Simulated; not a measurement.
The gradient vanishes at this geometry of GeH6, reached from a start meant as GeH6 (point group Cs).

```xyz
7

Ge     0.3047     0.4571     0.0000
H      1.2794    -0.1470     1.1437
H     -0.6301     1.1216     1.1434
H     -0.8017    -1.2032     0.3822
H      1.2794    -0.1470    -1.1437
H     -0.6301     1.1216    -1.1434
H     -0.8017    -1.2032    -0.3822
```
Charge 0, spin multiplicity 1.

Task: Minimum or saddle, according to frozen-core CCSD(T)/def2-TZVP, restricted as run?

Result: Saddle of order 2, 1469i, 127i cm⁻¹. Vibrational wavenumbers (cm⁻¹): 1469i, 127i, 385, 452, 574, 852, 1022, 1050, 1051, 1310, 1585, 1771, 1775, 1936, 4121. The lowest imaginary mode moves mainly H2, H5, H6, H3. Stepping along it and relaxing lowers the energy by 93.1 kcal/mol: the bonds are kept (pieces GeH4 + H2), in a shape that is tetrahedral, and the point group is then C2v (saddle of order 1 or more (55i, 22i cm⁻¹; values under 40i may be noise)). Further pushes lead 0.06 kcal/mol lower still, to a very flat minimum (lowest mode 7i cm⁻¹; its symmetry is not resolved) (complex of GeH4 + H2 (closest contact H···H 3.1 Å), [GeH4].[H][H]; Cs). At the end point: Distances between the pieces and their soft modes are only loosely converged.
